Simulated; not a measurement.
`C=C[CH2][GeH2][F]` + `C/N=C\[SiH3]` → `[F][GeH2]/[N]=C/[SiH3]` + `C=CCC`  (formal exchange of groups at a Ge–C bond)

Gas-phase electronic energies from the program, PBE0-D4/def2-TZVP geometries. CCSD(T)/CBS adds triple-zeta CCSD(T) − MP2 to the extrapolated MP2 energy (def2 sets, frozen cores). Double bonds are as drawn, so ΔE can hold a change between cis and trans. Functionals use def2-TZVPP. B3LYP here is the variant with VWN-RPA as its local correlation; programs differ in this. For Ge outer-core shells are correlated without core-valence functions, which leaves a few kJ/mol of doubt a bond. Scalar relativity is left out up to krypton. Each species was taken in one conformer, which may not be the lowest.

```csv
level,ΔE (kJ/mol),difference from CCSD(T)/CBS
PBE-D4,-29.9,9.0
r2SCAN-D4,-34.7,4.2
PBE0-D4,-32.7,6.2
B3LYP-D4,-37.6,1.3
ωB97X-V,-39.1,-0.2
ωB97M-V,-38.4,0.5
B2PLYP,-42.0,-3.1
r2SCAN,-35.1,3.8
PBE0,-34.2,4.7
B3LYP,-40.4,-1.5
MP2/def2-TZVPP,-40.8,-1.9
SCS-MP2/def2-TZVPP,-43.2,-4.3
CCSD(T)/def2-TZVPP,-39.4,-0.5
HF/def2-QZVPP,-53.9,-15.0
HF/CBS(def2),-54.0,-15.1
CCSD/CBS(def2),-40.4,-1.5
CCSD(T)/CBS,-38.9,0
```

Largest T1 diagnostic among the species: 0.013.

In def2-TZVPP, CCSD(T) changes the Hartree–Fock value by +13.7 kJ/mol (the triples alone add +1.5 kJ/mol) and MP2 changes it by +12.3 kJ/mol.

CCSD(T)/CBS has its own doubt, a few kJ/mol and more with outer-core shells, so smaller differences from it don't rank the levels.

Wall times of runs on species here (11 to 12 atoms): PBE-D4/def2-TZVPP single point (4 runs), 1.9 to 3.6 s each; r2SCAN-D4/def2-TZVPP single point (4 runs), 2.9 to 7.5 s each; PBE0-D4/def2-TZVP relaxation (4 runs), 19 to 77 s each; CCSD(T)/def2-TZVPP single point (4 runs), 93 s to 8.3 min each. They ran on 2 to 4 threads of Arm Neoverse V1 (where recorded). Some hosts were shared, and the program was a development build.
